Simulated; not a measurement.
Sn3+, configuration [Kr] 4d10 5s1.

All-electron calculation, Dirac Kohn-Sham, BP86, spin-unpolarised, spherical densities, finite nucleus; Fermi nuclear charge, rms radius 4.6519 fm. Program: a radial shooting solver on a logarithmic mesh with Libxc functionals.

Energy parts (hartree):
total: -6178.03977
kinetic: 6505.01126
electron-nucleus: -14944.39704
Hartree: 2426.92033
exchange-correlation: -165.57433

Orbitals (lengths in bohr, moments of r in powers of bohr; <r^-3> diverges for s and p1/2):
orbital  occ.  eigenvalue (hartree)  <r^-3>   <1/r>      <r^4>
1s1/2       2             -1066.790       -   53.09  3.405e-06
2s1/2       2             -161.9273       -   12.31  0.0005911
2p1/2       2             -151.3350       -   12.29  0.0003810
2p3/2       4             -142.8552    4302   11.45  0.0004479
3s1/2       2             -32.13251       -   4.351    0.02646
3p1/2       2             -27.82806       -   4.260    0.02568
3p3/2       4             -26.27980   800.8   4.053    0.02915
3d3/2       4             -18.66910   125.8   3.899    0.02492
3d5/2       6             -18.34955   117.4   3.845    0.02593
4s1/2       2              -6.00676       -   1.707     0.8543
4p1/2       2              -4.57490       -   1.591      1.128
4p3/2       4              -4.29582   144.3   1.524      1.292
4d3/2       4              -2.05046   15.77   1.241      3.285
4d5/2       6              -2.01138   14.56   1.224      3.452
5s1/2       1              -1.32697       -  0.6146      36.29

The highest occupied level is 5s1/2 at -36.109 eV. Summed over all electrons, <r^2> = 28.02 bohr^2, which gives a Langevin (diamagnetic) susceptibility term of -22.2 x 10^-6 cm^3/mol.

Timing: the run behind this needed 0.12 s of wall time on one thread (processor not recorded).
